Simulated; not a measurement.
Reaction (ligand exchange at the In–C bond): `[CH3][In]([Cl])[Cl]` + CH₃SH → `C[S][In]([Cl])[Cl]` + CH₄

Isolated molecules relaxed with PBE0-D4/def2-TZVP; ΔE leaves out vibrations. CCSD(T)/CBS adds triple-zeta CCSD(T) − MP2 to the extrapolated MP2 energy (def2 sets, frozen cores). This one scheme is used for every species. DFT in def2-TZVPP. HSE06 is defined as in plane-wave codes. def2 core potentials past Kr. For In outer-core shells are correlated without core-valence functions, which leaves a few kJ/mol of doubt a bond. One conformer a species, not always the lowest.

```json
{"level": "r2SCANh-D4", "ΔE (kcal/mol)": "-23.2", "difference from CCSD(T)/CBS": "-0.7"}
{"level": "HSE06-D4", "ΔE (kcal/mol)": "-22.7", "difference from CCSD(T)/CBS": "-0.2"}
{"level": "ωB97X-V", "ΔE (kcal/mol)": "-21.6", "difference from CCSD(T)/CBS": "0.9"}
{"level": "r2SCAN", "ΔE (kcal/mol)": "-23.0", "difference from CCSD(T)/CBS": "-0.5"}
{"level": "HSE06", "ΔE (kcal/mol)": "-21.9", "difference from CCSD(T)/CBS": "0.6"}
{"level": "CAM-B3LYP", "ΔE (kcal/mol)": "-20.9", "difference from CCSD(T)/CBS": "1.6"}
{"level": "RPA@PBE/def2-TZVPP", "ΔE (kcal/mol)": "-20.5", "difference from CCSD(T)/CBS": "2.0"}
{"level": "HF/def2-SVP", "ΔE (kcal/mol)": "-23.2", "difference from CCSD(T)/CBS": "-0.7"}
{"level": "CCSD(T)/def2-SVP", "ΔE (kcal/mol)": "-23.3", "difference from CCSD(T)/CBS": "-0.8"}
{"level": "HF/CBS(def2)", "ΔE (kcal/mol)": "-22.2", "difference from CCSD(T)/CBS": "0.3"}
{"level": "CCSD(T)/CBS", "ΔE (kcal/mol)": "-22.5", "difference from CCSD(T)/CBS": "0"}
```

Largest T1 diagnostic among the species: 0.013.

At CCSD(T), def2-SVP lies −0.8 kcal/mol from the extrapolated value and def2-TZVPP +1.0 kcal/mol. The D4 term adds −1.6 kcal/mol with B3LYP and −0.9 kcal/mol with PBE0; it sums over pairs of atoms, weighted by their polarisabilities, and B3LYP, whose exchange is more repulsive, gets the larger term. Leaving LDA and LC-ωPBE aside and taking each functional with its dispersion term where it has one, the values, not all of them listed here, spread over 2.4 kcal/mol, from B97M-V to ωB97X-V.

B3LYP here is the variant with VWN-RPA as its local correlation; programs differ in this.

CCSD(T)/CBS has its own doubt, a few kJ/mol and more with outer-core shells, so smaller differences from it don't rank the levels.

Wall-clock times of runs on species here (5 to 8 atoms): PBE0-D4/def2-TZVPP single point (4 runs), 0.25 to 4.4 s each on 2 to 4 threads; LC-wPBE/def2-TZVPP single point (3 runs), 0.4 to 3.1 s each on 4 threads; r2SCANh-D4/def2-TZVPP single point (4 runs), 0.65 to 7.5 s each on 2 to 4 threads; B97M-V/def2-TZVPP single point (4 runs), 0.9 to 12 s each on 2 to 4 threads; PBE0-D4/def2-TZVP relaxation (4 runs), 0.85 to 99 s each on 2 to 4 threads; PBE0-D4/def2-TZVP vibrational analysis (4 runs), 1.7 s to 2.8 min each on 2 to 4 threads. They ran on various Arm Neoverse and Intel Xeon processors (where recorded). Some hosts were shared, and the program was a development build.
